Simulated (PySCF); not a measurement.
**Finite-field polarisability of Si⁻ (silicon, charge -1)**

[Ne] 3s2 3p3, high-spin 4S determinant. All numbers are calculated (PySCF 2.14, the non-relativistic Hamiltonian (point nucleus), in aug-cc-pV(T+d)Z (6s5p4d2f, 55 functions)). Frozen: [Ne]. Energy changes in a uniform field (μhartree):

```csv
axis,F (au),HF,MP2,CCSD,CCSD(T)
x,0.0014,-104.203,-102.750,-104.412,-105.421
x,0.0028,-417.554,-411.490,-418.246,-422.261
```

Derive α along x at CCSD(T) from the two fields.

With ΔE = −αF²/2 − γF⁴/24, α = −(16 ΔE(F) − ΔE(2F))/(6F²) = 107.5 bohr³.

And the mean polarisability at each level?

HF 106.3, MP2 104.8, CCSD 106.5, CCSD(T) 107.5 bohr³.

The polarisability of an anion needs two sets of diffuse s and p functions; this basis lacks them, so these values show the method and not the converged property.
